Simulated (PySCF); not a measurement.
Isomers of C7H14, one GFN2-xTB conformer each. Single-point energies are computed at PBE0/pcSseg-1 (PySCF, gas phase, no added dispersion term), electronic only.

```
       SMILES  GFN2-xTB relative energy (kcal/mol)
    C1CCCCCC1                                  0.0
   CCCC=C(C)C                                 19.4
 C=C(C)CC(C)C                                 20.1
CC(C)(C)C1CC1                                 17.8
```

Conformers: `[CH2:1]1[CH2:2][CH2:3][CH2:4][CH2:5][CH2:6][CH2:7]1` with C7–C1–C2–C3 39°, C1–C2–C3–C4 -89°, C2–C3–C4–C5 73°, C3–C4–C5–C6 -55°; `[CH3:1][CH2:2][CH2:3][CH:4]=[C:5]([CH3:6])[CH3:7]` with C1–C2–C3–C4 -67°, C2–C3–C4–C5 118°; `[CH2:1]=[C:2]([CH3:3])[CH2:4][CH:5]([CH3:6])[CH3:7]` with C1–C2–C4–C5 113°, C2–C4–C5–C6 177°.

**Question.** What does PBE0/pcSseg-1 give for the same structures?

**Answer.** 
| SMILES | PBE0/pcSseg-1 E (Eh) | PBE0/pcSseg-1 (kcal/mol) | GFN2-xTB (kcal/mol) | point group |
| --- | --- | --- | --- | --- |
| C1CCCCCC1 | -274.80340 | 0.0 | 0.0 | C2 |
| C=C(C)CC(C)C | -274.78185 | 13.5 | 20.1 | C1 |
| CCCC=C(C)C | -274.78179 | 13.6 | 19.4 | C1 |
| CC(C)(C)C1CC1 | -274.77425 | 18.3 | 17.8 | Cs |

Both levels put the same isomer lowest; measured from each level's own lowest isomer, the values differ by up to 6.6 kcal/mol (C=C(C)CC(C)C: 20.1 against 13.5). As drawn, the highest has a three-membered ring and a quaternary carbon, which the lowest lacks. Neighbours under 2.5 kcal/mol apart (C=C(C)CC(C)C and CCCC=C(C)C) can change places with a better method, another conformer or zero-point energy.

**Question.** Which frontier levels, dipoles and rotational constants go with these structures?

**Answer.** 
```
       SMILES  HOMO (eV, PBE0/pcSseg-1)  LUMO (eV)  dipole (D)     A, B, C (MHz)
    C1CCCCCC1                     -8.47       1.44        0.00  3220, 2872, 1755
 C=C(C)CC(C)C                     -7.04       0.61        0.56  4228, 1555, 1444
   CCCC=C(C)C                     -6.60       0.75        0.28  4302, 1376, 1329
CC(C)(C)C1CC1                     -7.88       1.47        0.09  3743, 2016, 1904
```

Time and hardware: 4 timed runs behind this (PBE0/pcSseg-1 NMR shielding; inputs of 21 atoms) took 22 to 53 s of wall time each, on one thread of Arm Neoverse N1 or Intel Xeon Platinum 8259CL (where recorded). Some hosts were shared with other jobs.
